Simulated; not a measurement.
Nudged elastic band run: C$_{3}$H$_{8}$AlFS

input.yaml

```yaml
crystal:
  periodic: [false, false, false]
  atoms:
    - { symbol: C, position_ang: [-0.49972, -1.837724, -0.460317] }
    - { symbol: C, position_ang: [-0.614162, -1.161983, 0.93674] }
    - { symbol: Al, position_ang: [0.19934, 0.641497, 0.981303] }
    - { symbol: F, position_ang: [-0.094268, 1.711021, 2.320337] }
    - { symbol: C, position_ang: [1.303706, 1.384032, -0.475058] }
    - { symbol: S, position_ang: [-0.366198, 1.976292, -1.422218] }
    - { symbol: H, position_ang: [-1.000749, -1.237577, -1.240535] }
    - { symbol: H, position_ang: [0.554455, -1.967575, -0.766101] }
    - { symbol: H, position_ang: [-0.967474, -2.839184, -0.463317] }
    - { symbol: H, position_ang: [-0.134727, -1.79407, 1.710388] }
    - { symbol: H, position_ang: [-1.675811, -1.07853, 1.238607] }
    - { symbol: H, position_ang: [1.945843, 2.262402, -0.332995] }
    - { symbol: H, position_ang: [1.773397, 0.680208, -1.175381] }
    - { symbol: H, position_ang: [-0.436232, 3.232091, -0.822654] }
basis:
  gaussian: { orbitals: "6-31G" }
hamiltonian:
  xc: blyp
  dispersion: d4
neb:
  order_check: false
  images: 7
  f_tol: 0.05
  max_iterations: 22
  final_atoms:
    - { symbol: C, position_ang: [-0.33490517, -2.30754537, -0.36968016] }
    - { symbol: C, position_ang: [-0.42456214, -1.24750607, 0.76927677] }
    - { symbol: Al, position_ang: [-0.7613061, 0.59191811, 0.08440672] }
    - { symbol: F, position_ang: [-0.41724356, 1.95052802, 1.31890116] }
    - { symbol: C, position_ang: [0.90412841, 1.74435421, -0.20714426] }
    - { symbol: S, position_ang: [0.91177981, 3.17495047, -1.2480967] }
    - { symbol: H, position_ang: [-1.26887771, -2.34848711, -0.9587456] }
    - { symbol: H, position_ang: [0.48792097, -2.08107119, -1.07313101] }
    - { symbol: H, position_ang: [-0.15239121, -3.32430525, 0.02600365] }
    - { symbol: H, position_ang: [0.51117661, -1.25094008, 1.36281084] }
    - { symbol: H, position_ang: [-1.22874236, -1.53259779, 1.47684631] }
    - { symbol: H, position_ang: [1.76914573, 1.67255111, 0.46759152] }
    - { symbol: H, position_ang: [-1.95803496, 0.97902628, -0.92424618] }
    - { symbol: H, position_ang: [1.94931168, 3.95002466, -0.69599407] }
  initial_path:
    images:
      - { positions_ang: [[-0.49972, -1.837724, -0.460317], [-0.614162, -1.161983, 0.93674], [0.19934, 0.641497, 0.981303], [-0.094268, 1.711021, 2.320337], [1.303706, 1.384032, -0.475058], [-0.366198, 1.976292, -1.422218], [-1.000749, -1.237577, -1.240535], [0.554455, -1.967575, -0.766101], [-0.967474, -2.839184, -0.463317], [-0.134727, -1.79407, 1.710388], [-1.675811, -1.07853, 1.238607], [1.945843, 2.262402, -0.332995], [1.773397, 0.680208, -1.175381], [-0.436232, 3.232091, -0.822654]] }
      - { positions_ang: [[-0.51217493, -1.85553909, -0.4514794], [-0.53689411, -1.18470702, 0.9325069], [0.1278106, 0.66385777, 0.92805349], [-0.33860981, 1.74646687, 2.16235135], [1.3215371, 1.40296124, -0.45929711], [-0.11796249, 2.10644733, -1.49292294], [-1.12671893, -1.28648205, -1.14454242], [0.48667426, -1.89024979, -0.8605919], [-0.90744197, -2.86550218, -0.41959932], [0.05594626, -1.76882506, 1.62277617], [-1.54542326, -1.17301951, 1.33785342], [1.98214421, 2.21963025, -0.19392967], [1.37687085, 0.55737574, -1.11837189], [-0.27835778, 3.2984855, -0.81400767]] }
      - { positions_ang: [[-0.52462986, -1.87335418, -0.44264179], [-0.45962622, -1.20743103, 0.9282738], [0.0562812, 0.68621854, 0.87480397], [-0.58295162, 1.78191274, 2.00436569], [1.3393682, 1.42189047, -0.44353622], [0.13027303, 2.23660265, -1.56362788], [-1.25268886, -1.3353871, -1.04854985], [0.41889352, -1.81292457, -0.9550828], [-0.84740994, -2.89182035, -0.37588164], [0.24661952, -1.74358011, 1.53516435], [-1.41503552, -1.26750903, 1.43709985], [2.01844541, 2.17685851, -0.05486434], [0.9803447, 0.43454347, -1.06136279], [-0.12048356, 3.36487999, -0.80536135]] }
      - { positions_ang: [[-0.53708479, -1.89116927, -0.43380419], [-0.38235833, -1.23015505, 0.9240407], [-0.01524819, 0.70857931, 0.82155446], [-0.82729343, 1.8173586, 1.84638004], [1.3571993, 1.44081971, -0.42777533], [0.37850854, 2.36675798, -1.63433282], [-1.37865879, -1.38429215, -0.95255727], [0.35111278, -1.73559936, -1.04957369], [-0.78737792, -2.91813853, -0.33216396], [0.43729278, -1.71833517, 1.44755252], [-1.28464777, -1.36199854, 1.53634627], [2.05474662, 2.13408676, 0.08420099], [0.58381855, 0.31171121, -1.00435368], [0.03739067, 3.43127449, -0.79671502]] }
      - { positions_ang: [[-0.54953973, -1.90898436, -0.42496658], [-0.30509044, -1.25287906, 0.9198076], [-0.08677759, 0.73094008, 0.76830495], [-1.07163524, 1.85280447, 1.68839438], [1.3750304, 1.45974895, -0.41201444], [0.62674405, 2.49691331, -1.70503777], [-1.50462872, -1.4331972, -0.8565647], [0.28333204, -1.65827415, -1.14406459], [-0.72734589, -2.9444567, -0.28844629], [0.62796604, -1.69309022, 1.3599407], [-1.15426003, -1.45648805, 1.6355927], [2.09104782, 2.09131502, 0.22326632], [0.1872924, 0.18887894, -0.94734458], [0.19526489, 3.49766898, -0.7880687]] }
      - { positions_ang: [[-0.49588109, -2.00862461, -0.41114498], [-0.33495836, -1.25153581, 0.88217489], [-0.25540972, 0.69618458, 0.59733039], [-0.90803732, 1.87723536, 1.59602108], [1.2573049, 1.53090026, -0.36079689], [0.69800299, 2.6664226, -1.5908025], [-1.44569097, -1.66201968, -0.88210992], [0.33447928, -1.76397341, -1.1263312], [-0.58360722, -3.03941884, -0.2098338], [0.59876868, -1.58255268, 1.36065823], [-1.17288062, -1.47551549, 1.5959061], [2.0105723, 1.98662404, 0.28434762], [-0.34903944, 0.38641578, -0.94156998], [0.63377659, 3.6107579, -0.76505004]] }
      - { positions_ang: [[-0.44222245, -2.10826487, -0.39732337], [-0.36482629, -1.25019256, 0.84454218], [-0.42404184, 0.66142909, 0.42635584], [-0.7444394, 1.90166625, 1.50364777], [1.1395794, 1.60205158, -0.30957935], [0.76926193, 2.83593189, -1.47656723], [-1.38675322, -1.89084216, -0.90765515], [0.38562651, -1.86967267, -1.1085978], [-0.43986855, -3.13438098, -0.13122132], [0.56957132, -1.47201515, 1.36137577], [-1.1915012, -1.49454292, 1.5562195], [1.93009677, 1.88193306, 0.34542892], [-0.88537128, 0.58395261, -0.93579538], [1.07228828, 3.72384682, -0.74203138]] }
      - { positions_ang: [[-0.38856381, -2.20790512, -0.38350177], [-0.39469422, -1.24884932, 0.80690948], [-0.59267397, 0.6266736, 0.25538128], [-0.58084148, 1.92609713, 1.41127447], [1.02185391, 1.6732029, -0.2583618], [0.84052087, 3.00544118, -1.36233197], [-1.32781546, -2.11966464, -0.93320037], [0.43677374, -1.97537193, -1.0908644], [-0.29612988, -3.22934312, -0.05260883], [0.54037397, -1.36147761, 1.3620933], [-1.21012178, -1.51357036, 1.5165329], [1.84962125, 1.77724209, 0.40651022], [-1.42170312, 0.78148945, -0.93002078], [1.51079998, 3.83693574, -0.71901273]] }
      - { positions_ang: [[-0.33490517, -2.30754537, -0.36968016], [-0.42456214, -1.24750607, 0.76927677], [-0.7613061, 0.59191811, 0.08440672], [-0.41724356, 1.95052802, 1.31890116], [0.90412841, 1.74435421, -0.20714426], [0.91177981, 3.17495047, -1.2480967], [-1.26887771, -2.34848711, -0.9587456], [0.48792097, -2.08107119, -1.07313101], [-0.15239121, -3.32430525, 0.02600365], [0.51117661, -1.25094008, 1.36281084], [-1.22874236, -1.53259779, 1.47684631], [1.76914573, 1.67255111, 0.46759152], [-1.95803496, 0.97902628, -0.92424618], [1.94931168, 3.95002466, -0.69599407]] }
```

Command:

```bash
$ dft run input.yaml --threads 1 --pin off --max-ram 2048MiB --backend cpu --events-out ev --progress --plain --runs-dir out
```

Output, in part (warnings, iteration lines):

```
NEB end point (image 0): max|allowed force component| = 1.416e-2 eV/Å (the criterion of neb.relax_end_points is 1.000e-2)
NEB end point (image 8): max|allowed force component| = 1.453e-2 eV/Å (the criterion of neb.relax_end_points is 1.000e-2)
NEB iter   1: max|band force component| = 5.916e0 eV/Å  barrier→ = 5.9208 eV  barrier← = 3.4403 eV  Δτ_max = 0.2000 Å  (441 SCF iters)
NEB iter   2: max|band force component| = 3.023e0 eV/Å  barrier→ = 4.5626 eV  barrier← = 2.0821 eV  Δτ_max = 0.2000 Å  (238 SCF iters)
NEB iter   3: max|band force component| = 1.950e0 eV/Å  barrier→ = 3.8691 eV  barrier← = 1.3886 eV  Δτ_max = 0.2000 Å  (223 SCF iters)
NEB iter   4: max|band force component| = 2.120e0 eV/Å  barrier→ = 3.6071 eV  barrier← = 1.1266 eV  Δτ_max = 0.1010 Å  (211 SCF iters)
NEB iter   5: max|band force component| = 2.087e0 eV/Å  barrier→ = 3.5028 eV  barrier← = 1.0223 eV  Δτ_max = 0.1987 Å  (201 SCF iters)
NEB iter   6: max|band force component| = 1.783e0 eV/Å  barrier→ = 3.3858 eV  barrier← = 0.9053 eV  Δτ_max = 0.2000 Å  (196 SCF iters)
NEB iter   7: max|band force component| = 1.489e0 eV/Å  barrier→ = 3.2170 eV  barrier← = 0.7365 eV  Δτ_max = 0.2000 Å  (199 SCF iters)
NEB iter   8: max|band force component| = 1.483e0 eV/Å  barrier→ = 3.0628 eV  barrier← = 0.5823 eV  Δτ_max = 0.1934 Å  (188 SCF iters)
NEB iter   9: max|band force component| = 8.390e-1 eV/Å  barrier→ = 2.9155 eV  barrier← = 0.4349 eV  Δτ_max = 0.2000 Å  (195 SCF iters)
NEB iter  10: max|band force component| = 8.805e-1 eV/Å  barrier→ = 2.7526 eV  barrier← = 0.2721 eV  Δτ_max = 0.2000 Å  (198 SCF iters)
NEB iter  11: max|band force component| = 7.944e-1 eV/Å  barrier→ = 2.7527 eV  barrier← = 0.2722 eV  Δτ_max = 0.2000 Å  (195 SCF iters)
NEB iter  12: max|band force component| = 5.313e-1 eV/Å  barrier→ = 2.7297 eV  barrier← = 0.2492 eV  Δτ_max = 0.1994 Å  (197 SCF iters)
NEB iter  13: max|band force component| = 5.133e-1 eV/Å  barrier→ = 2.7242 eV  barrier← = 0.2437 eV  Δτ_max = 0.1993 Å  (196 SCF iters)
NEB iter  14: max|band force component| = 7.350e-1 eV/Å  barrier→ = 2.6545 eV  barrier← = 0.1740 eV  Δτ_max = 0.1001 Å  (201 SCF iters)
NEB iter  15: max|band force component| = 6.002e-1 eV/Å  barrier→ = 2.6053 eV  barrier← = 0.1248 eV  Δτ_max = 0.1002 Å  (194 SCF iters)
NEB iter  16: max|band force component| = 5.855e-1 eV/Å  barrier→ = 2.5575 eV  barrier← = 0.0770 eV  Δτ_max = 0.1004 Å  (193 SCF iters)
NEB iter  17: max|band force component| = 6.116e-1 eV/Å  barrier→ = 2.5364 eV  barrier← = 0.0559 eV  Δτ_max = 0.2000 Å  (195 SCF iters)
NEB iter  18: max|band force component| = 4.988e-1 eV/Å  barrier→ = 2.5706 eV  barrier← = 0.0901 eV  CI = image 5  Δτ_max = 0.1967 Å  (197 SCF iters)
NEB iter  19: max|band force component| = 5.147e-1 eV/Å  barrier→ = 2.6093 eV  barrier← = 0.1288 eV  CI = image 5  Δτ_max = 0.1998 Å  (194 SCF iters)
NEB iter  20: max|band force component| = 4.107e-1 eV/Å  barrier→ = 2.6172 eV  barrier← = 0.1367 eV  CI = image 5  Δτ_max = 0.2000 Å  (196 SCF iters)
NEB iter  21: max|band force component| = 4.497e-1 eV/Å  barrier→ = 2.6523 eV  barrier← = 0.1718 eV  CI = image 5  Δτ_max = 0.1985 Å  (197 SCF iters)
NEB iter  22: max|band force component| = 4.442e-1 eV/Å  barrier→ = 2.6867 eV  barrier← = 0.2062 eV  CI = image 5  Δτ_max = 0.1988 Å  (193 SCF iters)
Error: NEB band did not converge after 22 iterations: max|band force component| = 4.44e-1 eV/Å (threshold 5.0e-2); raise `neb.max_iterations` in a new run, which can start from the last band evaluated (`neb.initial_path`, with `crystal.atoms` and `neb.final_atoms` set to its first and last images), …
```

The run ended unconverged. The band didn't meet its force threshold, so its energies are provisional: the largest band force was still 0.44 eV/Å, and over the last iterations the top moved between 2.62 and 2.69 eV. Neighbouring images lie up to 2.1 Å apart, so the band is torn or far too coarse. The orbitals stay closed-shell, which can raise the energy where a bond breaks towards radicals; this wasn't checked here. Limits of this set-up: no polarisation functions.

Final band (atoms are numbered from 1 in the order of the input):

| image | path coordinate (Å) | energy (eV) | C5–H13 (Å) | Al3–H13 (Å) |
| --- | --- | --- | --- | --- |
| 0 | 0.00 | 0.00 | 1.10 | 2.67 |
| 1 | 2.01 | 0.10 | 1.10 | 2.61 |
| 2 | 4.03 | 0.16 | 1.10 | 2.60 |
| 3 | 6.04 | 0.22 | 1.10 | 2.58 |
| 4 | 8.05 | 1.05 | 1.19 | 2.13 |
| 5 | 10.07 | 2.69 | 3.07 | 1.61 |
| 6 | 12.12 | 2.55 | 3.00 | 1.61 |
| 7 | 14.18 | 2.49 | 3.05 | 1.61 |
| 8 | 16.23 | 2.48 | 3.05 | 1.61 |

Run time: 22 min on 1 thread of Arm Neoverse N1, with other jobs on the host, peak memory 0.18 GiB.
